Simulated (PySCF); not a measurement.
## Md⁺: ionisation energy

Md⁺ [Rn] 5f13 7s1 (3F) → Md²⁺ [Rn] 5f13 (2F), as a difference of total energies. All numbers are calculated (PySCF 2.14, the spin-free X2C one-electron Hamiltonian (Gaussian nucleus), in cc-pwCVTZ-X2C). The calculations carry no spin-orbit coupling.

| method | ionisation energy (eV) |
| --- | --- |
| UHF | 11.644 |
| TPSSh | 12.476 |
| PBEsol | 12.840 |

The reference lies between the lowest fine-structure levels, while these numbers refer to the centres of the terms.

For comparison: 12.4 ± 0.4 eV (semi-empirical (NIST evaluation); NIST Atomic Spectra Database, ionization energies).
